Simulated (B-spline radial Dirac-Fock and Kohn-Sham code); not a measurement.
Calculated with a radial atomic solver, using ΔSCF Dirac-Fock with Breit, self-energy and vacuum polarisation, finite nucleus, configuration average. Free atoms and ions in their tabulated ground configurations, energies from the vacuum level.

**Question.** Order these levels by binding energy, lowest first.
A. Es⁵⁺ 5p3/2
B. Ce⁷⁺ 4p3/2
C. S⁴⁺ 2p3/2
D. Ra 5s
E. Sm³⁺ 4s
F. Pr²⁺ 4p3/2

**Answer.** C (236.0 eV), F (243.9 eV), D (265.2 eV), B (324.5 eV), A (344.4 eV), E (395.6 eV).

**Question.** Order these levels by binding energy, lowest first.
A. Bi²⁺ 2p3/2
B. Rn⁺ 2p1/2
C. Tl⁵⁺ 2p3/2
D. Os³⁺ 2s
E. Md²⁺ 2p3/2
F. Cm⁵⁺ 2p1/2

**Answer.** C (12732.2 eV), D (13018.9 eV), A (13445.8 eV), B (17346.8 eV), E (21375.2 eV), F (23724.7 eV).
